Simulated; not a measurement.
Species: HBN (linear H–B–N, hydrogen on boron), charge 0, multiplicity 2. SMILES: B=[N]
Geometry: optimised at B3LYP-D3(BJ)/def2-TZVP.

B3LYP/6-31G* beside other levels, property by property. Conventions: UHF or UKS for open shells; dispersion terms only where a functional's name holds one; no spin-orbit coupling; valence correlation only; atomisation electronic, to ground-state atoms; 6-31G* and kin with 6d, 5d where marked; non-relativistic; each state is the SCF solution reached for its charge and spin. CBS marks a two-point X^-3 extrapolation of the correlation energy; Hartree-Fock from the larger set. First-principles rows: single points at B3LYP-D3(BJ) geometries, with unscaled harmonic terms from B3LYP/6-31G* at its own minima, enthalpies of formation by atomisation with measured atoms.

Coupled cluster is a level with limits of its own, used here on species with T1 under 0.025 (0.045 for open shells) and stable references: CCSD(T)/CBS(aug-cc-pVTZ,aug-cc-pVQZ).

```json
[
 {"property": "atomisation energy (kcal/mol)", "B3LYP/6-31G*": "223.4", "PBE/6-31G*": "230.1", "PBE/def2-TZVPD": "230.6", "wB97X-V/def2-TZVPD": "220.4", "to compare with": "215.2 coupled cluster"},
 {"property": "vertical ionisation energy to the triplet (eV)", "B3LYP/6-31G*": "11.32", "PBE/6-31G*": "11.40", "PBE/def2-TZVPD": "11.55", "wB97X-V/def2-TZVPD": "11.32", "to compare with": "11.44 coupled cluster"},
 {"property": "enthalpy of formation at 298 K (kcal/mol)", "B3LYP/6-31G*": "85.3", "PBE/6-31G*": "78.6", "PBE/def2-TZVPD": "78.1", "wB97X-V/def2-TZVPD": "88.2", "to compare with": "93.5 coupled cluster"}
]
```

As the rows show:
- atomisation energy: B3LYP/6-31G* lies 8.2 kcal/mol above coupled cluster.
- vertical ionisation energy to the triplet: B3LYP/6-31G* lies 0.12 eV below coupled cluster.
- enthalpy of formation at 298 K: B3LYP/6-31G* lies 8.2 kcal/mol below coupled cluster.

The properties are those with a value to compare with, at most eight drawn at random. No case is left out for the size of its miss. Left out are saddle points of the reference geometry, anions that the best level run finds unbound, excited spin states, species near biochemistry, cases with under five habitual levels, runs that failed or whose electronic state is in doubt, and table entries that another table contradicts.
